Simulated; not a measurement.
Consider the redistribution: `NB(F)[SiH3]` + `CC1BN1` → `CB(F)[SiH3]` + `NC1BN1`.

Computed with an electronic-structure code on PBE0-D4/def2-TZVP structures; ΔE is electronic, products minus reactants. CBS: MP2 limit from def2 TZ/QZ plus the TZ coupled-cluster correction, frozen cores. This one scheme is used for every species. DFT in def2-TZVPP. One conformer a species, not always the lowest.

(1) Is it downhill or uphill in electronic energy at CCSD(T)/CBS, and by how much? (Estimate.)

(2) What do these levels give: r2SCAN-D4, B2PLYP, SCS-MP2/def2-TZVPP, CCSD/def2-TZVPP, HF/def2-QZVPP, MP2/CBS(def2)? (Best estimate.)

Largest T1 diagnostic among the species: 0.013.

Results:

(1) The program gave: Uphill: ΔE = +34.5 kcal/mol.

(2) The program gave: r2SCAN-D4 34.0, B2PLYP 34.7, SCS-MP2/def2-TZVPP 35.3, CCSD/def2-TZVPP 34.8, HF/def2-QZVPP 35.3, MP2/CBS(def2) 35.4 kcal/mol.

From PBE to PBE0 (25 % exact exchange), in def2-TZVPP and without D4, ΔE moves by +0.9 kcal/mol.

Wall times of runs on species here: PBE0-D4/def2-TZVP vibrational analysis (3 runs), 89 s to 2.4 min each. They ran on 2 threads of Arm Neoverse V1 or Arm Neoverse V2 (where recorded). Some shared hosts; development build.
